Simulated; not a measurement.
Results of a calculation; reference values are marked as such.
All-electron atom: the indium ion In3+ in [Kr] 4d10. Level of theory: non-relativistic Kohn-Sham, TPSS, spin-polarised, spherical densities, point nucleus; meta-GGA in the generalised Kohn-Sham scheme; relativity is left out, which matters for an element this heavy (a radial shooting solver on a logarithmic mesh with Libxc functionals).

Local quantities along the radius. ELF = 1/(1 + alpha^2) is the electron localisation function; alpha = (tau - tau_W)/tau_unif compares the Pauli kinetic energy density with that of the uniform gas (summed over spins); s = |grad rho|/(2 (3 pi^2)^(1/3) rho^(4/3)) is the reduced gradient.

r (bohr)	ELF	alpha	s
0.002739	0.999	0.02394	0.3973
0.003653	0.999	0.02702	0.4090
0.004834	0.999	0.03161	0.4246
0.006396	0.998	0.03891	0.4459
0.008462	0.997	0.05126	0.4750
0.01129	0.994	0.07466	0.5164
0.01493	0.986	0.1207	0.5710
0.01976	0.952	0.2235	0.6402
0.02614	0.819	0.4693	0.7073
0.03459	0.504	0.9919	0.7005
0.04614	0.312	1.484	0.5050
0.06104	0.443	1.122	0.2994
0.08077	0.693	0.6649	0.3082
0.1069	0.734	0.6020	0.4377
0.1425	0.474	1.052	0.5206
0.1886	0.331	1.421	0.3170
0.2495	0.618	0.7855	0.2363
0.3302	0.768	0.5501	0.4393
0.4404	0.475	1.050	0.7339
0.5827	0.189	2.069	0.3914
0.7709	0.670	0.7016	0.2280
1.02	0.772	0.5435	0.4924
1.361	0.583	0.8460	0.8587
1.8	0.241	1.776	1.508
2.382	0.044	4.662	2.961
3.151	0.003	16.98	7.324
4.203	0.000	118.4	26.13

On this mesh the ELF has minima near r = 0.046, 0.19, 0.58 bohr, which separate the shells, and maxima near 0.093 (0.75), 0.33 (0.77), 0.89 (0.77).

Self-consistent cycle (total energy in hartree, residual of the potential): 1: -5732.633527, 9e+00; 2: -5738.551273, 5e+00; 3: -5740.438145, 8e-01; 4: -5740.426935, 6e-01; 5: -5740.472286, 1e-02; 6: -5740.472331, 5e-03; 7: -5740.472334, 1e-03; 8: -5740.472334, 1e-04; 9: -5740.472334, 1e-05; 10: -5740.472334, 5e-06; 11: -5740.472334, 2e-06.

Timing: the run behind this needed 0.17 s (wall time) on one thread (processor not recorded).
